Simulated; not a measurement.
Consider the formal exchange of groups at the Si–F bond: `N[Si](N)(F)F` + `CF` → `N[Si](N)(F)CF` + H–F.

Computed with an electronic-structure code on PBE0-D4/def2-TZVP structures; ΔE is electronic, products minus reactants. CBS: MP2 limit from def2 TZ/QZ plus the TZ coupled-cluster correction, frozen cores. This one scheme is used for every species. Functionals use def2-TZVPP. B3LYP here is the variant with VWN-RPA as its local correlation; programs differ in this. One conformer a species, not always the lowest.

`N[Si](N)(F)F`:

Cartesian coordinates in Å:
```
N 1.404 -0.329 0.177
Si -0.230 -0.403 -0.224
N -1.005 1.028 0.211
F -0.256 -0.785 -1.768
F -1.081 -1.556 0.468
H 1.709 -0.053 1.094
H 2.089 -0.880 -0.310
H -0.640 1.926 -0.055
H -1.991 1.052 0.406
```

`CF`:

Cartesian coordinates in Å:
```
C -0.030 0.044 -0.029
F 0.656 -0.946 0.636
H 0.042 -0.132 -1.105
H 0.410 1.012 0.219
H -1.078 0.022 0.281
```

`N[Si](N)(F)CF`:

Cartesian coordinates in Å:
```
N -0.593 0.560 1.613
Si 0.303 0.274 0.203
N 1.099 -1.215 0.307
F 1.245 1.567 0.084
C -0.692 0.203 -1.396
F 0.068 -0.379 -2.417
H -0.732 1.482 1.988
H -1.158 -0.140 2.058
H 1.677 -1.459 1.094
H 1.380 -1.689 -0.536
H -1.000 1.199 -1.730
H -1.596 -0.402 -1.269
```

H–F:

Z-matrix (Å, degrees):
```
F
H 1 0.920
```

```
             level  ΔE (eV)
             B3LYP     1.91
SCS-MP2/def2-QZVPP     1.89
```

Problem. What does CCSD(T)/CBS give? (Best estimate.)

Solution. The program gave: +1.82 eV. The listed levels differ from it by 0.09, 0.07 eV.

Problem. What do rigid-rotor, harmonic-oscillator terms from PBE0-D4/def2-TZVP frequencies (298.15 K, 1 bar) make of the CCSD(T)/CBS value? (Estimate.)

Solution. The program gave: ΔZPE = -0.08 eV, ΔH = +1.77 eV, ΔS = 0 J/(mol·K), ΔG = +1.77 eV.

Largest T1 diagnostic among the species: 0.011.

The D4 term adds −0.08 eV with B3LYP and −0.05 eV with PBE0; it sums over pairs of atoms, weighted by their polarisabilities, and B3LYP, whose exchange is more repulsive, gets the larger term. In def2-TZVPP, CCSD(T) changes the Hartree–Fock value by −0.30 eV (the triples alone add −0.04 eV) and MP2 changes it by −0.29 eV.

CCSD(T)/CBS has its own doubt, a few kJ/mol and more with outer-core shells, so smaller differences from it don't rank the levels.

Wall-clock times of runs on species here (2 to 12 atoms): PBE0-D4/def2-TZVPP single point (4 runs), 0.15 to 14 s each on 2 to 4 threads; CCSD(T)/def2-QZVPP single point (2 runs), 0.75 to 16 s each on 2 threads; PBE0-D4/def2-TZVP relaxation (4 runs), 0.76 s to 2.9 min each on 2 to 4 threads; MP2/def2-QZVPP single point (2 runs), 60 to 75 s each on 4 threads; CCSD(T)/def2-TZVPP single point (4 runs), 0.25 s to 8.4 min each on 2 to 4 threads; PBE0-D4/def2-TZVP vibrational analysis (4 runs), 1.2 s to 6.4 min each on 2 to 4 threads. They ran on various AMD EPYC, Arm Neoverse and Intel Xeon processors (where recorded). Some hosts were shared, and the program was a development build.
